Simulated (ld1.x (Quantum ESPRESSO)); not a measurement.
**thulium (Tm): RRKJ pseudisation with LDA (PZ), scalar-relativistic reference atom.**

```
Element                 : thulium (Tm)
Generator               : ld1.x (Quantum ESPRESSO) 7.5
Type                    : norm-conserving RRKJ (Kleinman–Bylander form)
Functional              : LDA (PZ)
Relativity              : scalar-relativistic
Frozen core             : [Kr] 4d10 5s2
Valence charge          : 21
Reference configuration : 4f12 5p6 5d1 6s2 6p0
Partial waves           : 5p (bound): rc 1.35 bohr; 5d (bound): rc 3.20 bohr; 4f (bound): rc 0.80 bohr; 6s (bound): rc 3.30 bohr
Local potential         : the s channel
Core correction         : Bessel-smoothed model core inside 0.65 bohr
```

All-electron outer shells of the reference configuration (LDA (PZ), scalar-relativistic, ld1.x):

```csv
shell,level (eV),outermost node (bohr),outermost maximum (bohr)
4d,-178.80,0.24,0.50
5s,-57.79,0.59,1.08
5p,-30.50,0.63,1.24
4f,-9.76,–,0.49
6s,-4.64,1.46,3.09
5d,-2.14,0.71,1.87
6p,-1.39,1.78,4.39
```

**Question.** Does the generator finish with these settings?

**Answer.** No. ld1.x (Quantum ESPRESSO) 7.5 stopped with "compute_phi: phi has nodes before r_c": the RRKJ expansion in Bessel functions gave a pseudo-wave with a node inside its radius. Before that it printed "This function has    1 nodes for 0 < r <    1.338".

Time and hardware: the calculation behind this lasted 0.61 s of wall time on one thread (processor not recorded).
